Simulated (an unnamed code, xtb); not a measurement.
## C2H3AlN: which of two conformers lies lower

Structure X is `N#C[CH2][AlH]`, a doublet and structure Y is `N#C[CH2][AlH]`, a doublet. Both are isolated molecules in the gas phase, relaxed with BLYP-D3(BJ)/def2-SVP.

X (Å):

```xyz
7

C     0.2665    0.8676   -0.4101
C    -0.4640    1.3633   -1.5641
Al    0.7515    0.8415   -3.1221
N     0.9393    0.4137    0.4411
H     2.1391    1.6679   -3.1833
H    -1.4749    0.9147   -1.6242
H    -0.5603    2.4696   -1.5300
```

Y (Å):

| atom | x (Å) | y (Å) | z (Å) |
| --- | --- | --- | --- |
| C | 0.9225 | 0.4672 | -0.5314 |
| C | 0.5182 | 1.2098 | -1.7123 |
| Al | -1.1736 | 2.3246 | -1.5572 |
| N | 1.2015 | -0.1110 | 0.4511 |
| H | 1.3198 | 1.9160 | -2.0269 |
| H | 0.3513 | 0.5217 | -2.5720 |
| H | -1.5261 | 3.1059 | -2.9329 |

Energies in hartree; the thermal terms are from BLYP-D3(BJ)/def2-SVP harmonic frequencies (ideal gas, rigid rotor, one conformer each, 298.15 K, 1 atm) and include the zero-point energy:

```
                              X           Y
E, CCSD(T)/def2-SVP  −374.133941  −374.133962
    E, MP2/def2-SVP  −374.088081  −374.088060
  E, MP2/def2-TZVPP  −374.425007  −374.424349
  zero-point energy     0.039032     0.038707
       H(298 K) − E     0.045511     0.045224
       G(298 K) − E     0.009725     0.009526
```

Correct the CCSD(T) difference for the basis set by the MP2 change, then work out ΔE, ΔE₀, ΔH and ΔG for X → Y in kJ/mol (1 Eh = 2625.50 kJ/mol) and the equilibrium ratio [Y]/[X].

1. Differences Y − X: CCSD(T) −0.000021, MP2 in the small set +0.000021, MP2 in the large set +0.000658 Eh.
2. ΔE = −0.000021 + (+0.000658 − (+0.000021)) = +0.000616 Eh = +1.62 kJ/mol.
3. ΔE₀ = ΔE + ΔZPE = +0.000616 + (−0.000325) Eh = +0.76 kJ/mol.
4. ΔH = ΔE + (−0.000287) Eh = +0.86 kJ/mol.
5. ΔG = ΔE + (−0.000199) Eh = +1.09 kJ/mol, so ΔS = (ΔH − ΔG)/T = −0.8 J/(mol K).
6. kT = 0.9442 mEh, so K = [Y]/[X] = exp(−ΔG/kT) = exp(−0.44) ≈ 0.64.

The two are too close for this level to say which is favoured. An error of 4 kJ/mol in ΔG would change K by a factor of 5. Mirror images and further conformers aren't counted.

Other levels gave ΔE = +2.6 (BLYP-D3(BJ)/def2-SVP); −3.3 (HF/def2-SVP); +0.1 (MP2/def2-SVP); −0.1 (CCSD(T)/def2-SVP) kJ/mol. Open shells are spin-unrestricted. The correlated steps freeze 8 core orbitals. Programs: unnamed code.

The unnamed code was a development build.
